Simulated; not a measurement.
`[CH3][Al-]1([Cl])[O]C=CC=[O+]1` + CH₃NH₂ → `C[NH][Al]([CH3])[Cl]` + `O=C/C=C\O` at 700 K and 1 bar (ligand exchange at the Al–O bond).

Calculated with an electronic-structure code (gas phase, PBE0-D4/def2-TZVP geometries, no zero-point term in ΔE). CCSD(T)/CBS adds triple-zeta CCSD(T) − MP2 to the extrapolated MP2 energy (def2 sets, frozen cores). One conformer a species, not always the lowest.

```csv
species,CCSD(T)/CBS energy (Eh),H − E (kJ/mol),S (J/(mol·K))
`[CH3][Al-]1([Cl])[O]C=CC=[O+]1`,-1008.12664,358.7,566.5
CH₃NH₂,-95.75281,207.6,296.6
`C[NH][Al]([CH3])[Cl]`,-836.93186,327.8,506.8
`O=C/C=C\O`,-266.88308,235.0,375.8
```

H − E and S are ideal-gas, rigid-rotor, harmonic terms from PBE0-D4/def2-TZVP, for one conformer and one mirror image of each species. 1 Eh = 2625.50 kJ/mol, R = 8.31446 J/(mol·K).

Question: By hand: ΔE, ΔH, ΔS and ΔG.

Answer: ΔE = (-836.93186) + (-266.88308) − (-1008.12664) − (-95.75281) = 0.06451 Eh = 169.4 kJ/mol. Δ(H − E) = 327.8 + 235.0 − 358.7 − 207.6 = -3.5, so ΔH = 165.9 kJ/mol. ΔS = 506.8 + 375.8 − 566.5 − 296.6 = 19.5 J/(mol·K). ΔG = 165.9 − 700 × (19.5)/1000 = 152.2 kJ/mol.

Question: By hand: the equilibrium constant, and the temperature at which ΔG would vanish if ΔH and ΔS stayed fixed.

Answer: log₁₀ K = −ΔG/(RT ln 10) = -11.4. ΔG = 0 at ΔH/ΔS = 8508 K, far beyond where these terms or the molecules hold.

ΔH outweighs TΔS. A doubt of 5 kJ/mol in ΔE shifts log₁₀ K by 0.4 here. Other conformers and mirror images would add mixing entropy, several J/(mol·K) or more a flexible species. Modes under 60 cm⁻¹, often nearly free rotors, make the harmonic entropy too high. These are equilibria of isolated gas molecules and say nothing of rates. Largest T1 diagnostic: 0.018 (customary marks: 0.02 for closed shells, 0.045 for open ones).

Wall-clock times of runs on species here (7 to 14 atoms): PBE0-D4/def2-TZVP relaxation (4 runs), 4.4 to 55 s each on 2 to 4 threads, plus one NVIDIA H100 GPU for one of the runs; PBE0-D4/def2-TZVP vibrational analysis (4 runs), 25 s to 3.3 min each on 2 to 4 threads, plus one NVIDIA H100 GPU for one of the runs. They ran on AMD EPYC 7R13 or Arm Neoverse V1 (where recorded). Some hosts and some GPUs were shared, so the times are rough. The program was a development build.
